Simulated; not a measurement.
Vertical ionisation energy (eV) of eight compounds of closed-shell metals: PBE beside PBE0, computed with an electronic-structure code for isolated molecules in the bases named; differences from unrounded values. The eight are the first of their class met in an unordered collection, after screening for sound electronic states; none was chosen by its value. Functionals give these values as differences of separate SCF runs (ΔSCF), EOM-CCSD as a root; each molecule has one DFT geometry for both levels.

```tsv
molecule	basis	PBE0	PBE	difference
Al(Cl)(Me)(vinyl) (C3H6AlCl), SMILES [Al]([Cl])([CH]=C)[CH3]	def2-SVPD	9.92	9.49	-0.43
GaClBr2, SMILES [Cl][Ga]([Br])[Br]	def2-SVPD	10.86	…	…
C₂H₆SZn, SMILES C[CH2][Zn][SH]	def2-SVPD	9.22	…	…
Al(Br)(Me)(OH) (CH4AlBrO), SMILES [CH3][Al]([OH])[Br]	def2-SVPD	10.52	10.10	-0.42
CH₆AlOP, SMILES [CH3][Al]([OH])[PH2]	def2-SVPD	9.09	8.86	-0.23
Ga(H)2(Cl)(MeCN) (C2H5ClGaN), SMILES C(C)#N.[GaH2][Cl] (of its parts, which are bonded in the computed structure), neutral, multiplicity 1	def2-SVPD	9.47	9.11	-0.36
FH₃OSiZn, SMILES [F][Zn][O][SiH3]	def2-SVPD	10.79	10.34	-0.45
Ga(F)(OH)2(OH2) (FGaH4O3), SMILES O.[OH][Ga]([OH])[F] (of its parts, which are bonded in the computed structure), neutral, multiplicity 1	def2-SVPD	11.15	…	…
```

Task: Some entries are withheld; supply them. (The exact figures need the calculation; the answer reports its results.)

Result: 
- Ga(F)(OH)2(OH2) (FGaH4O3), SMILES O.[OH][Ga]([OH])[F] (of its parts, which are bonded in the computed structure), neutral, multiplicity 1, PBE: 10.58
- Ga(F)(OH)2(OH2) (FGaH4O3), SMILES O.[OH][Ga]([OH])[F] (of its parts, which are bonded in the computed structure), neutral, multiplicity 1, difference: -0.57
- C₂H₆SZn, SMILES C[CH2][Zn][SH], PBE: 8.95
- C₂H₆SZn, SMILES C[CH2][Zn][SH], difference: -0.28
- GaClBr2, SMILES [Cl][Ga]([Br])[Br], PBE: 10.32
- GaClBr2, SMILES [Cl][Ga]([Br])[Br], difference: -0.54

PBE lies below PBE0 in 8 and above it in 0 of the eight; the mean signed difference is -0.41 and the largest -0.57 eV.
